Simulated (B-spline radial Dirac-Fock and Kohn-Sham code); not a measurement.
Form factor and incoherent scattering function of Bh¹⁰⁰⁺

System: Bh¹⁰⁰⁺, [He] 2s2 2p3 (predicted ground configuration).

Method: Dirac-Fock densities. Computed with a B-spline atomic structure program. f₀ is the Fourier transform of the spherical electron density, S the Waller-Hartree incoherent function, and s = sin θ/λ. The electron scattering factor follows from the Mott-Bethe formula f_e = 0.023934 Å⁻¹·(Z − f₀)/s².

```
s (Å⁻¹)     f₀      S  f_e (Å)
      0  7.000  0.000        –
   0.08  6.999  0.001  373.971
    0.1  6.999  0.001  239.342
   0.13  6.999  0.002  141.623
   0.16  6.998  0.003   93.494
   0.19  6.997  0.004   66.301
   0.24  6.995  0.007   41.554
    0.3  6.992  0.010   26.595
   0.37  6.989  0.016   17.485
   0.46  6.982  0.024   11.313
   0.58  6.972  0.039    7.117
   0.71  6.958  0.058    4.750
   0.89  6.934  0.091    3.024
    1.1  6.900  0.138    1.980
   1.37  6.846  0.212    1.277
    1.7  6.765  0.322    0.830
   2.11  6.643  0.486    0.540
   2.62  6.462  0.726    0.351
   3.26  6.194  1.072    0.227
   4.05  5.817  1.544    0.148
   5.03  5.306  2.153    0.096
   6.24  4.659  2.874    0.063
   7.76  3.896  3.654    0.041
```

f₀ starts at the number of electrons, 7. The sum of ⟨r²⟩ over the electrons is 0.01134 bohr². For an ion f_e diverges as s goes to zero, because of the net charge.
